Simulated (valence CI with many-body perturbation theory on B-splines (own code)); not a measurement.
Which ion has this spectrum?

A relativistic CI+MBPT calculation for an atom or ion with 51 electrons gives these levels (cm⁻¹):

```csv
J,Parity,E,g
5/2,odd,0,0.79
7/2,odd,305555,0.99
5/2,odd,319688,0.91
3/2,odd,328527,0.83
1/2,odd,350300,0.02
15/2,odd,353206,0.98
9/2,odd,367876,1.00
11/2,odd,380839,0.99
13/2,odd,387584,0.98
7/2,odd,410879,1.03
9/2,odd,437229,1.03
5/2,odd,454978,1.19
11/2,odd,470382,1.06
3/2,odd,477427,1.43
```

The energies are calculated, and their last digits are not significant.

Q: Which is it?
A. Cn61+
B. Fl63+
C. Nh62+
D. Mc64+

A: A. Cn61+, ground level (4f5/2^5) J=5/2.

The run behind this needed 7.5 min of wall time on one thread of Intel Xeon Platinum 8488C (Sapphire Rapids). The host was shared, so the time is rough.
